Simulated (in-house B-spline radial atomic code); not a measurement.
Successive ionisation energies of plutonium; each step leads to the configuration of the next row (after the last: [Ar] 3d10 4s2 4p1/2(2) 4p3/2(2)). Dirac energy differences include first-order Breit, QED and recoil terms. NIST's values go from ground level to ground level; the uncertainty of those that are theory runs from under 0.1 % in few-electron ions to several per cent in heavy many-electron ones. Computed with a B-spline radial code for spherical atoms: Dirac-Hartree-Fock, jj configuration that fills j = l - 1/2 first, finite nuclei.

A number in brackets counts the electrons of a j subshell.

```
  ion                    configuration  ionisation energy (eV)  tabulated value (eV)    tabulated kind  computed minus tabulated (eV)  highest orbital  largest mean radius (bohr)
Pu52+           [Kr] 4d3/2(4) 4d5/2(2)                  3069.7                  3072  tabulated theory                             -2            4d5/2                     0.31012
Pu53+           [Kr] 4d3/2(4) 4d5/2(1)                  3145.1                  3146  tabulated theory                             -1            4d5/2                     0.30887
Pu54+                    [Kr] 4d3/2(4)                  3290.0                  3290  tabulated theory                              0            4d3/2                     0.30763
Pu55+                    [Kr] 4d3/2(3)                  3368.1                  3366  tabulated theory                              2            4d3/2                     0.30629
Pu56+                    [Kr] 4d3/2(2)                  3446.8                  3449  tabulated theory                             -2            4d3/2                     0.30495
Pu57+                    [Kr] 4d3/2(1)                  3526.2                  3527  tabulated theory                             -1            4d3/2                     0.30363
Pu58+                [Ar] 3d10 4s2 4p6                  3836.4                  3836  tabulated theory                              0            4p3/2                     0.30231
Pu59+  [Ar] 3d10 4s2 4p1/2(2) 4p3/2(3)                  3913.2                  3911  tabulated theory                              2            4p3/2                     0.30094
```

Timing: 9 timed runs behind this took 0.33 to 0.6 s of wall time each (median 0.52 s), on one thread (processor not recorded).
